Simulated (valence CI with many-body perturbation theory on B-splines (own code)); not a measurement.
# Level structure of Rn⁷⁹⁺

Calculated by configuration interaction combined with many-body perturbation theory (CI+MBPT): five valence electrons over a frozen Dirac-Fock core [He], radial functions for each j: 9 s, 9 p, 8 d, 6 f, 3 g, 1 h, with the one-electron correlation potential Σ1, the two-electron term Σ2, the three-electron term Σ3, Breit, model QED; selected CI, second order for the rest (own B-spline code, finite nucleus).

The last digits are not significant, and no measured levels were compared; by estimate large intervals hold to a few tenths of a per cent, small ones and those within an open d or f shell to about a per cent. Among the levels kept, up to 1200 cm⁻¹ of a level comes from second order outside the variational space, and about a tenth of that is noise between levels of different J, which matters for small intervals.

Levels 46 to 76 of 76, with energies above the lowest level, (2s^2 2p1/2^2 2p3/2) J=3/2. "Leading %" is the weight of the configuration and term that name the level; weights of strongly mixed levels are sums over their largest components and can fall short. In the jj column 3d3/2^4 stands for four electrons in 3d with j = 3/2.

```tsv
No.	Configuration	Term	J	E (× 10³ cm⁻¹)	Leading %	g	Leading jj	Second component
46	2s2 2p2 3d	4D	1/2	127680	78	0.263	2s^2 2p1/2 2p3/2 3d3/2 (100 %)	15 % 2s2 2p2 3d 2P
47	2s2 2p2 3d	2G	7/2	127750	57	0.980	2s^2 2p1/2 2p3/2 3d3/2 (100 %)	25 % 2s2 2p2 3d 2F
48	2s2 2p2 3d	2D	5/2	127890	38	1.102	2s^2 2p1/2 2p3/2 3d3/2 (99 %)	31 % 2s2 2p2 3d 2F
49	2s2 2p2 3d	2D	3/2	127940	47	1.086	2s^2 2p1/2 2p3/2 3d3/2 (100 %)	18 % 2s2 2p2 3d 2P
50	2s2 2p2 3d	2P	1/2	128040	40	1.537	2s^2 2p1/2 2p3/2 3d3/2 (100 %)	31 % 2s2 2p2 3d 4P
51	2s2 2p2 3d	4D	7/2	129190	46	1.290	2s^2 2p1/2 2p3/2 3d5/2 (97 %)	37 % 2s2 2p2 3d 4F
52	2s2 2p2 3d	2G	9/2	129350	66	1.152	2s^2 2p1/2 2p3/2 3d5/2 (100 %)	34 % 2s2 2p2 3d 4F
53	2s2 2p2 3d	2P	3/2	129370	42	1.309	2s^2 2p1/2 2p3/2 3d5/2 (98 %)	24 % 2s2 2p2 3d 4P
54	2s2 2p2 3d	2F	5/2	129390	44	1.116	2s^2 2p1/2 2p3/2 3d5/2 (100 %)	19 % 2s2 2p2 3d 4P
55	2s2 2p2 3d	2D	5/2	129520	55	1.254	2s^2 2p1/2 2p3/2 3d5/2 (97 %)	29 % 2s2 2p2 3d 4P
56	2s2 2p2 3d	2F	7/2	129590	69	1.123	2s^2 2p1/2 2p3/2 3d5/2 (97 %)	14 % 2s2 2p2 3d 4F
57	2s2 2p2 3d	2D	3/2	129680	57	0.959	2s^2 2p1/2 2p3/2 3d5/2 (97 %)	27 % 2s2 2p2 3d 2P
58	2s2 2p2 3d	2P	1/2	129730	55	1.247	2s^2 2p1/2 2p3/2 3d5/2 (99 %)	38 % 2s2 2p2 3d 2S
59	2s 2p3 3p	4D	7/2	129820	48	1.390	2s 2p1/2^2 2p3/2 3p3/2 (94 %)	23 % 2s 2p3 3p 6P
60	2s 2p3 3p	2P	3/2	129920	31	1.460	2s 2p1/2^2 2p3/2 3p3/2 (96 %)	27 % 2s 2p3 3p 4P
61	2s 2p3 3p	4P	5/2	130100	37	1.382	2s 2p1/2^2 2p3/2 3p3/2 (98 %)	21 % 2s 2p3 3p 2D
62	2s 2p3 3p	2P	1/2	130140	41	1.352	2s 2p1/2^2 2p3/2 3p3/2 (100 %)	22 % 2s 2p3 3p 4P
63	2s 2p3 3p	2D	5/2	130760	34	1.250	2s 2p1/2^2 2p3/2 3p3/2 (99 %)	21 % 2s 2p3 3p 4P
64	2s 2p3 3d	4D°	5/2	130790	30	1.213	2s 2p1/2^2 2p3/2 3d3/2 (100 %)	16 % 2s 2p3 3d 6D°
65	2s 2p3 3d	4D°	3/2	130850	30	1.308	2s 2p1/2^2 2p3/2 3d3/2 (100 %)	21 % 2s 2p3 3d 6D°
66	2s 2p3 3d	2F°	7/2	130870	27	1.185	2s 2p1/2^2 2p3/2 3d3/2 (99 %)	22 % 2s 2p3 3d 4F°
67	2s 2p3 3d	4P°	1/2	130910	47	2.146	2s 2p1/2^2 2p3/2 3d3/2 (100 %)	24 % 2s 2p3 3d 6D°
68	2s 2p3 3p	2P	3/2	130940	38	1.217	2s 2p1/2^2 2p3/2 3p3/2 (99 %)	12 % 2s 2p3 3p 4D
69	2s 2p3 3p	4P	1/2	130990	37	1.723	2s 2p1/2^2 2p3/2 3p3/2 (99 %)	26 % 2s 2p3 3p 2P
70	2s 2p3 3d	2D°	3/2	131680	39	0.892	2s 2p1/2^2 2p3/2 3d3/2 (98 %)	23 % 2s 2p3 3d 4F°
71	2s 2p3 3d	2F°	5/2	131710	38	0.913	2s 2p1/2^2 2p3/2 3d3/2 (100 %)	21 % 2s 2p3 3d 4G°
72	2s 2p3 3d	4D°	1/2	131810	45	0.596	2s 2p1/2^2 2p3/2 3d3/2 (100 %)	32 % 2s 2p3 3d 2P°
73	2s 2p3 3d	4F°	9/2	132360	52	1.307	2s 2p1/2^2 2p3/2 3d5/2 (100 %)	25 % 2s 2p3 3d 6D°
74	2s 2p3 3d	4D°	5/2	132600	29	1.307	2s 2p1/2^2 2p3/2 3d5/2 (100 %)	20 % 2s 2p3 3d 2D°
75	2s 2p3 3d	4D°	7/2	132650	41	1.278	2s 2p1/2^2 2p3/2 3d5/2 (99 %)	19 % 2s 2p3 3d 2F°
76	2s 2p3 3d	2D°	3/2	132740	33	1.169	2s 2p1/2^2 2p3/2 3d5/2 (98 %)	20 % 2s 2p3 3d 4D°
```

The run behind this needed 2.5 min (wall time) on one thread of Arm Neoverse V2. The host was shared with other jobs, which can slow a run.
